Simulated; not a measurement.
Pt1.75+, 76.25 electrons, occupied as [Xe] 4f14 5d(up 4.25, down 4) (fractional occupations, a model configuration).

Calculated with a radial shooting solver on a logarithmic mesh with Libxc functionals: scalar-relativistic Kohn-Sham, r2SCAN, spin-polarised, spherical densities, finite nucleus; meta-GGA in the generalised Kohn-Sham scheme; Fermi nuclear charge, rms radius 5.427 fm.

Energy parts (eV):
total: -500986.35
kinetic: 558494.73
electron-nucleus: -1243435.89
Hartree: 193594.57
exchange-correlation: -9639.76

Orbitals (lengths in bohr, moments of r in powers of bohr; r(90%) holds 90 % of the orbital's charge):
orbital,occ.,eigenvalue (eV),r(90%),<1/r>
1s up,1,-78514.39,0.0313,93.91
1s down,1,-78514.39,0.0313,93.91
2s up,1,-13835.58,0.112,22.03
2s down,1,-13835.55,0.112,22.03
2p up,3,-11992.16,0.106,19.67
2p down,3,-11992.14,0.106,19.67
3s up,1,-3274.169,0.274,8.177
3s down,1,-3274.166,0.274,8.177
3p up,3,-2734.892,0.281,7.473
3p down,3,-2734.887,0.281,7.473
3d up,5,-2148.462,0.264,7.030
3d down,5,-2148.446,0.264,7.030
4s up,1,-723.7199,0.595,3.488
4s down,1,-723.6989,0.595,3.488
4p up,3,-546.0952,0.640,3.158
4p down,3,-546.0771,0.640,3.158
4d up,5,-329.1132,0.698,2.825
4d down,5,-329.0914,0.698,2.825
4f up,7,-88.4948,0.833,2.389
4f down,7,-88.4619,0.832,2.389
5s up,1,-121.5604,1.37,1.410
5s down,1,-121.4122,1.37,1.411
5p up,3,-75.1825,1.60,1.197
5p down,3,-74.9958,1.60,1.198
5d up,4.25,-23.0675,2.41,0.8353
5d down,4,-22.8572,2.42,0.8348

The highest occupied level is 5d down at -22.857 eV. Summed over all electrons, <r^2> = 43.56 bohr^2, which gives a Langevin (diamagnetic) susceptibility term of -34.5 x 10^-6 cm^3/mol.

Timing: the calculation behind this took 0.22 s of wall time on one thread (processor not recorded).
